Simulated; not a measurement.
Nudged elastic band run: C4H12AlF

The input (input.yaml):

```yaml
crystal:
  periodic: [false, false, false]
  atoms:
    - { symbol: Al, position_ang: [-0.055209, 0.374816, -0.033377] }
    - { symbol: H, position_ang: [-0.210624, 0.843955, 1.492491] }
    - { symbol: C, position_ang: [1.71611, 0.580391, -0.902804] }
    - { symbol: H, position_ang: [1.797508, -0.153285, -1.716099] }
    - { symbol: H, position_ang: [1.722943, 1.555735, -1.411044] }
    - { symbol: C, position_ang: [2.948913, 0.478843, 0.007967] }
    - { symbol: H, position_ang: [3.884881, 0.619135, -0.540144] }
    - { symbol: H, position_ang: [2.925322, 1.229468, 0.803331] }
    - { symbol: H, position_ang: [3.010169, -0.499895, 0.495317] }
    - { symbol: C, position_ang: [-1.720848, 0.169547, -1.090258] }
    - { symbol: H, position_ang: [-2.438006, -0.410758, -0.494225] }
    - { symbol: H, position_ang: [-2.176772, 1.167166, -1.165659] }
    - { symbol: C, position_ang: [-1.604754, -0.440063, -2.495256] }
    - { symbol: H, position_ang: [-2.571526, -0.498494, -3.003307] }
    - { symbol: H, position_ang: [-0.940388, 0.14701, -3.135215] }
    - { symbol: H, position_ang: [-1.198904, -1.45566, -2.464333] }
    - { symbol: F, position_ang: [0.190513, -1.675938, 0.706238] }
    - { symbol: H, position_ang: [0.16977, -1.703672, 1.615574] }
basis:
  gaussian: { orbitals: def2-SVP }
hamiltonian:
  xc: hf
neb:
  order_check: false
  images: 7
  f_tol: 0.5
  max_iterations: 60
  final_atoms:
    - { symbol: Al, position_ang: [0.15214203, -0.61876608, -0.41528505] }
    - { symbol: H, position_ang: [-0.44727393, 1.43101019, 2.82788549] }
    - { symbol: C, position_ang: [1.82387569, 0.15101363, -1.10658787] }
    - { symbol: H, position_ang: [2.11129613, -0.44453369, -1.9850077] }
    - { symbol: H, position_ang: [1.59509929, 1.14264225, -1.51954491] }
    - { symbol: C, position_ang: [3.0102842, 0.24603689, -0.13642537] }
    - { symbol: H, position_ang: [3.89706541, 0.66357119, -0.62004105] }
    - { symbol: H, position_ang: [2.77887253, 0.88236999, 0.72160328] }
    - { symbol: H, position_ang: [3.28565847, -0.73349281, 0.26153575] }
    - { symbol: C, position_ang: [-1.58877372, -0.65376379, -1.32690839] }
    - { symbol: H, position_ang: [-1.87106357, -1.70771172, -1.44760735] }
    - { symbol: H, position_ang: [-2.33316304, -0.25457428, -0.62645901] }
    - { symbol: C, position_ang: [-1.69764111, 0.07139225, -2.67564272] }
    - { symbol: H, position_ang: [-2.69978953, -0.01212623, -3.10306513] }
    - { symbol: H, position_ang: [-1.47723387, 1.13789066, -2.58201068] }
    - { symbol: H, position_ang: [-0.99966503, -0.33378648, -3.41277133] }
    - { symbol: F, position_ang: [0.20489145, -1.34435482, 1.08269094] }
    - { symbol: H, position_ang: [-0.29548338, 0.70548386, 2.7328381] }
  initial_path:
    images:
      - { positions_ang: [[-0.055209, 0.374816, -0.033377], [-0.210624, 0.843955, 1.492491], [1.71611, 0.580391, -0.902804], [1.797508, -0.153285, -1.716099], [1.722943, 1.555735, -1.411044], [2.948913, 0.478843, 0.007967], [3.884881, 0.619135, -0.540144], [2.925322, 1.229468, 0.803331], [3.010169, -0.499895, 0.495317], [-1.720848, 0.169547, -1.090258], [-2.438006, -0.410758, -0.494225], [-2.176772, 1.167166, -1.165659], [-1.604754, -0.440063, -2.495256], [-2.571526, -0.498494, -3.003307], [-0.940388, 0.14701, -3.135215], [-1.198904, -1.45566, -2.464333], [0.190513, -1.675938, 0.706238], [0.16977, -1.703672, 1.615574]] }
      - { positions_ang: [[-0.0427212, 0.28311873, -0.02553688], [-0.16266052, 0.63988125, 1.59632694], [1.71399903, 0.43418664, -0.92081455], [1.85737039, -0.37815614, -1.57006246], [1.68691089, 1.29022269, -1.54787162], [2.90087579, 0.54396396, -0.03515135], [3.83351004, 0.49573227, -0.43024924], [2.94141367, 1.34856971, 0.43796518], [2.8497692, -0.1422735, 0.58587797], [-1.71669725, 0.12721786, -1.06745187], [-2.39535189, -0.53984324, -0.56173551], [-2.20991028, 1.09633626, -1.05098778], [-1.5579128, -0.31652174, -2.4941355], [-2.51129628, -0.43139197, -3.01601955], [-0.98398484, 0.38126368, -3.0446467], [-1.04847618, -1.25482867, -2.53228203], [0.16058189, -1.72498727, 0.69102806], [0.13367835, -1.52418952, 1.65494391]] }
      - { positions_ang: [[-0.0302334, 0.19142146, -0.01769676], [-0.11469703, 0.43580749, 1.70016288], [1.71188805, 0.28798228, -0.93882511], [1.91723278, -0.60302728, -1.42402593], [1.65087879, 1.02471038, -1.68469924], [2.85283858, 0.60908493, -0.0782697], [3.78213909, 0.37232954, -0.32035447], [2.95750534, 1.46767142, 0.07259937], [2.68936939, 0.215348, 0.67643893], [-1.71254649, 0.08488873, -1.04464573], [-2.35269778, -0.66892848, -0.62924602], [-2.24304856, 1.02550652, -0.93631657], [-1.51107161, -0.19298049, -2.493015], [-2.45106657, -0.36428994, -3.02873211], [-1.02758169, 0.61551736, -2.95407841], [-0.89804837, -1.05399734, -2.60023106], [0.13065079, -1.77403654, 0.67581812], [0.09758669, -1.34470704, 1.69431382]] }
      - { positions_ang: [[-0.0177456, 0.09972419, -0.00985665], [-0.06673355, 0.23173374, 1.80399882], [1.70977708, 0.14177792, -0.95683566], [1.97709517, -0.82789842, -1.27798939], [1.61484668, 0.75919807, -1.82152687], [2.80480137, 0.67420589, -0.12138806], [3.73076813, 0.24892681, -0.21045971], [2.97359702, 1.58677312, -0.29276645], [2.52896959, 0.5729695, 0.7669999], [-1.70839574, 0.04255959, -1.0218396], [-2.31004367, -0.79801371, -0.69675653], [-2.27618683, 0.95467679, -0.82164535], [-1.46423041, -0.06943923, -2.4918945], [-2.39083685, -0.2971879, -3.04144466], [-1.07117853, 0.84977104, -2.86351011], [-0.74762055, -0.85316601, -2.66818008], [0.10071968, -1.82308581, 0.66060817], [0.06149504, -1.16522457, 1.73368372]] }
      - { positions_ang: [[-0.0052578, 0.00802692, -0.00201653], [-0.01877006, 0.02765999, 1.90783476], [1.70766611, -0.00442645, -0.97484621], [2.03695755, -1.05276956, -1.13195286], [1.57881457, 0.49368576, -1.95835449], [2.75676416, 0.73932685, -0.16450641], [3.67939717, 0.12552408, -0.10056494], [2.98968869, 1.70587483, -0.65813226], [2.36856978, 0.930591, 0.85756087], [-1.70424499, 0.00023046, -0.99903347], [-2.26738957, -0.92709895, -0.76426704], [-2.30932511, 0.88384705, -0.70697414], [-1.41738922, 0.05410202, -2.49077401], [-2.33060713, -0.23008587, -3.05415722], [-1.11477538, 1.08402472, -2.77294181], [-0.59719274, -0.65233468, -2.73612911], [0.07078857, -1.87213508, 0.64539823], [0.02540338, -0.98574209, 1.77305363]] }
      - { positions_ang: [[0.03409215, -0.14867133, -0.10533366], [-0.12589603, 0.37849754, 2.13784744], [1.7367185, 0.03443357, -1.00778163], [2.0555422, -0.90071059, -1.34521657], [1.58288575, 0.65592488, -1.84865209], [2.82014417, 0.61600436, -0.15748615], [3.73381423, 0.26003586, -0.23043397], [2.93698465, 1.49999862, -0.31319838], [2.59784196, 0.51457005, 0.70855459], [-1.67537717, -0.1632681, -1.0810022], [-2.16830807, -1.12225214, -0.93510212], [-2.3152846, 0.59924172, -0.68684535], [-1.48745219, 0.05842458, -2.53699118], [-2.42290273, -0.17559596, -3.06638419], [-1.20539, 1.09749121, -2.72520903], [-0.69781081, -0.57269763, -2.90528967], [0.10431429, -1.74019002, 0.75472141], [-0.05481831, -0.5629356, 2.01299975]] }
      - { positions_ang: [[0.07344211, -0.30536958, -0.20865079], [-0.233022, 0.72933509, 2.36786013], [1.7657709, 0.07329359, -1.04071704], [2.07412684, -0.74865163, -1.55848028], [1.58695693, 0.818164, -1.7389497], [2.88352418, 0.49268187, -0.15046589], [3.78823129, 0.39454763, -0.360303], [2.88428061, 1.29412241, 0.03173551], [2.82711413, 0.09854909, 0.55954831], [-1.64650935, -0.32676667, -1.16297093], [-2.06922657, -1.31740533, -1.10593719], [-2.32124408, 0.31463638, -0.66671657], [-1.55751516, 0.06274714, -2.58320836], [-2.51519833, -0.12110605, -3.07861117], [-1.29600462, 1.11095769, -2.67747625], [-0.79842889, -0.49306058, -3.07445022], [0.13784001, -1.60824495, 0.86404458], [-0.13504, -0.14012912, 2.25294587]] }
      - { positions_ang: [[0.11279207, -0.46206783, -0.31196792], [-0.34014796, 1.08017264, 2.59787281], [1.79482329, 0.11215361, -1.07365245], [2.09271148, -0.59659266, -1.77174399], [1.59102811, 0.98040313, -1.62924731], [2.94690419, 0.36935938, -0.14344563], [3.84264835, 0.52905941, -0.49017202], [2.83157657, 1.0882462, 0.3766694], [3.0563863, -0.31747186, 0.41054203], [-1.61764154, -0.49026523, -1.24493966], [-1.97014507, -1.51255853, -1.27677227], [-2.32720356, 0.03003105, -0.64658779], [-1.62757814, 0.0670697, -2.62942554], [-2.60749393, -0.06661614, -3.09083815], [-1.38661925, 1.12442417, -2.62974347], [-0.89904696, -0.41342353, -3.24361078], [0.17136573, -1.47629989, 0.97336776], [-0.21526169, 0.28267737, 2.49289198]] }
      - { positions_ang: [[0.15214203, -0.61876608, -0.41528505], [-0.44727393, 1.43101019, 2.82788549], [1.82387569, 0.15101363, -1.10658787], [2.11129613, -0.44453369, -1.9850077], [1.59509929, 1.14264225, -1.51954491], [3.0102842, 0.24603689, -0.13642537], [3.89706541, 0.66357119, -0.62004105], [2.77887253, 0.88236999, 0.72160328], [3.28565847, -0.73349281, 0.26153575], [-1.58877372, -0.65376379, -1.32690839], [-1.87106357, -1.70771172, -1.44760735], [-2.33316304, -0.25457428, -0.62645901], [-1.69764111, 0.07139225, -2.67564272], [-2.69978953, -0.01212623, -3.10306513], [-1.47723387, 1.13789066, -2.58201068], [-0.99966503, -0.33378648, -3.41277133], [0.20489145, -1.34435482, 1.08269094], [-0.29548338, 0.70548386, 2.7328381]] }
```

Run as:

```bash
$ dft run input.yaml --threads 4 --pin off --max-ram 5120MiB --backend cpu --events-out ev --progress --plain --runs-dir out
```

Output, in part (warnings, iteration lines, the closing report on the highest movable image, with atoms numbered from 0):

```
NEB end point (image 0): max|allowed force component| = 2.731e-2 eV/Å (the criterion of neb.relax_end_points is 1.000e-1)
NEB end point (image 8): max|allowed force component| = 2.094e-2 eV/Å (the criterion of neb.relax_end_points is 1.000e-1)
NEB iter   1: max|band force component| = 2.163e1 eV/Å  barrier→ = 5.4382 eV  barrier← = 6.7998 eV  Δτ_max = 0.2000 Å  (308 SCF iters)
NEB iter   2: max|band force component| = 6.654e0 eV/Å  barrier→ = 0.8209 eV  barrier← = 2.1825 eV  Δτ_max = 0.2000 Å  (226 SCF iters)
NEB iter   3: max|band force component| = 2.063e0 eV/Å  barrier→ = 0.6277 eV  barrier← = 1.9893 eV  Δτ_max = 0.1994 Å  (215 SCF iters)
NEB iter   4: max|band force component| = 3.326e0 eV/Å  barrier→ = 0.5313 eV  barrier← = 1.8929 eV  Δτ_max = 0.1004 Å  (212 SCF iters)
NEB iter   5: max|band force component| = 2.503e0 eV/Å  barrier→ = 0.5039 eV  barrier← = 1.8655 eV  Δτ_max = 0.1003 Å  (216 SCF iters)
NEB iter   6: max|band force component| = 7.451e-1 eV/Å  barrier→ = 0.4416 eV  barrier← = 1.8032 eV  Δτ_max = 0.1986 Å  (215 SCF iters)
NEB iter   7: max|band force component| = 8.714e-1 eV/Å  barrier→ = 0.3200 eV  barrier← = 1.6817 eV  Δτ_max = 0.1001 Å  (212 SCF iters)
NEB iter   8: max|band force component| = 7.899e-1 eV/Å  barrier→ = 0.2324 eV  barrier← = 1.5940 eV  Δτ_max = 0.1007 Å  (214 SCF iters)
NEB iter   9: max|band force component| = 6.092e-1 eV/Å  barrier→ = 0.1578 eV  barrier← = 1.5194 eV  Δτ_max = 0.1004 Å  (207 SCF iters)
NEB iter  10: max|band force component| = 2.506e-1 eV/Å  barrier→ = 0.1181 eV  barrier← = 1.4797 eV  CI = image 3  Δτ_max = 0.0000 Å  (447 SCF iters)
Total energy: -13593.19511853 eV, -499.5407068075 hartree
Atom 0 at     0.050359     0.022740    -0.109545 Å, force     0.005220    -0.120263    -0.066998 eV/Å
Atom 1 at    -0.086082     0.600770     1.391871 Å, force     0.005540     0.137349    -0.012734 eV/Å
Atom 2 at     1.887431    -0.053549    -0.860084 Å, force    -0.062230     0.115618     0.022884 eV/Å
Atom 3 at     2.218963    -1.097444    -0.912084 Å, force    -0.026124    -0.042800     0.008820 eV/Å
Atom 4 at     1.873842     0.285047    -1.902972 Å, force    -0.017765     0.028998     0.003055 eV/Å
Atom 5 at     2.912588     0.767471    -0.060934 Å, force     0.059087    -0.037969    -0.180060 eV/Å
Atom 6 at     3.900345     0.770492    -0.528274 Å, force     0.028171    -0.035055    -0.014962 eV/Å
Atom 7 at     2.608999     1.809899     0.041323 Å, force    -0.030913     0.105198     0.002683 eV/Å
Atom 8 at     3.036252     0.377434     0.947668 Å, force     0.015917    -0.052381     0.160764 eV/Å
Atom 9 at    -1.663461    -0.078305    -1.104390 Å, force     0.010129     0.046751     0.072212 eV/Å
Atom 10 at    -2.184450    -0.997596    -0.805655 Å, force     0.011938     0.008410     0.023582 eV/Å
Atom 11 at    -2.269787     0.729743    -0.672424 Å, force    -0.034724    -0.011024    -0.036584 eV/Å
Atom 12 at    -1.679556     0.038928    -2.633296 Å, force    -0.034056     0.019898    -0.038772 eV/Å
Atom 13 at    -2.698327     0.127580    -3.021149 Å, force     0.010918    -0.018106    -0.011939 eV/Å
Atom 14 at    -1.130023     0.916799    -2.983074 Å, force     0.007266     0.005357    -0.012595 eV/Å
Atom 15 at    -1.231107    -0.832530    -3.115673 Å, force     0.060787    -0.007354     0.026750 eV/Å
Atom 16 at    -0.002177    -1.804955     1.136939 Å, force    -0.014471    -0.038984    -0.089087 eV/Å
Atom 17 at    -0.094710    -1.254222     1.860950 Å, force     0.005311    -0.103645     0.142981 eV/Å
Dipole moment:    -0.042158    -0.126555     0.255952 e Å
```

It converged. The threshold of 0.5 eV/Å is loose, so the images may lie well off the minimum-energy path. The order of the point at the top wasn't checked. The orbitals stay closed-shell, which can raise the energy where a bond breaks towards radicals; this wasn't checked here.

Final band (atoms are numbered from 1 in the order of the input):

```tsv
image	path coordinate (Å)	energy (kcal/mol)	Al1–H2 (Å)	F17–H18 (Å)	Al1–F17 (Å)
0	0.00	0.0	1.60	0.91	2.19
1	1.13	0.2	1.60	0.91	2.20
2	2.27	0.8	1.60	0.91	2.21
3	3.40	2.7	1.61	0.91	2.21
4	4.53	-20.3	2.07	1.83	1.71
5	5.66	-30.1	2.83	2.48	1.67
6	6.78	-30.9	3.49	2.60	1.67
7	7.90	-31.2	3.81	2.63	1.67
8	9.02	-31.4	3.88	2.68	1.67
```

Run time: 90 s on 4 threads of Intel(R) Xeon(R) 6975P-C (Granite Rapids), with other jobs on the host, peak memory 0.43 GiB.
